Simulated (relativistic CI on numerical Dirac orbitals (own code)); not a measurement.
Method of calculation: Dirac-Coulomb-Breit CI, KLI orbitals optimised for each configuration, QED by a radiative potential, unscaled Slater integrals (own radial code, finite nucleus).

Configuration list (outside the closed core [Ar] 3d10): 4s²4p⁶4d⁸, 4s²4p⁶4d⁷4f, 4s²4p⁵4d⁹, 4s²4p⁵4d⁸4f, 4s4p⁶4d⁹, 4s4p⁶4d⁸4f, 4s²4p⁶4d⁷5s, 4s²4p⁶4d⁶4f5s, 4s²4p⁶4d⁷5p, 4s²4p⁵4d⁸5s, 4s²4p⁶4d⁷5f, 4s²4p⁶4d⁶5s5p, 4p⁶4d⁹4f, 4s4p⁶4d⁷4f5s, 4s²4p⁵4d⁸5d, 4s²4p⁶4d⁷6p, 4s4p⁶4d⁸5p, 4s²4p⁵4d⁸5g, 4s²4p⁶4d⁷6f, 4p⁶4d⁹5p, 4s²4p⁵4d⁸6s, 4p⁶4d⁸4f5s, 4s²4p⁶4d⁷7p, 4p⁶4d¹⁰, 4p⁵4d¹⁰4f, 4p⁶4d⁹5s, 4p⁵4d¹⁰5s, 4p⁵4d⁹4f5s. Double excitations out of closed p, d and f shells are left out; levels of such configurations are missing from the list, as are those of other unlisted configurations, and high levels can miss mixing partners. These lack a partner that the ground configuration has and come out too high: 4s²4p⁵4d⁸5d, 4s²4p⁵4d⁸5g, 4s²4p⁵4d⁸6s.

At this charge energies of transitions that change n are usually good to better than 1 %, and those within a shell (Δn = 0) to a few per cent.

Outline of the computed level scheme of Cf LV. Lowest level of each configuration: 4s²4p⁶4d⁸ ³F4 at 0.000 eV; 4s²4p⁶4d⁷4f ³G°4 at 307.134 eV; 4s²4p⁵4d⁹ ³F°4 at 339.165 eV.

Some strong electric-dipole decays among the lowest 45 levels: 4s²4p⁶4d⁷4f ³G°5 → 4s²4p⁶4d⁸ ³F4 (6.4e+11 s⁻¹); 4s²4p⁶4d⁷4f ³D°2 → 4s²4p⁶4d⁸ ¹D2 (5.7e+11 s⁻¹); 4s²4p⁵4d⁹ ³F°4 → 4s²4p⁶4d⁸ ³F4 (5.5e+11 s⁻¹); 4s²4p⁵4d⁹ ³D°3 → 4s²4p⁶4d⁸ ¹D2 (4.2e+11 s⁻¹); 4s²4p⁶4d⁷4f ³D°3 → 4s²4p⁶4d⁸ ³F4 (3.2e+11 s⁻¹); 4s²4p⁶4d⁷4f ³D°3 → 4s²4p⁶4d⁸ ¹D2 (2.1e+11 s⁻¹); 4s²4p⁶4d⁷4f ³P°1 → 4s²4p⁶4d⁸ ¹D2 (1.3e+11 s⁻¹); 4s²4p⁶4d⁷4f ³D°3 → 4s²4p⁶4d⁸ ³F4 (1.2e+11 s⁻¹).

LS names give the leading component of a level, which can be under half, so a name can repeat, a term be missing and a line seem to break the LS rules.

Run time: the run behind this took 6.3 s (wall time) on one thread of Arm Neoverse V1. The host was shared with other jobs, which can slow a run.
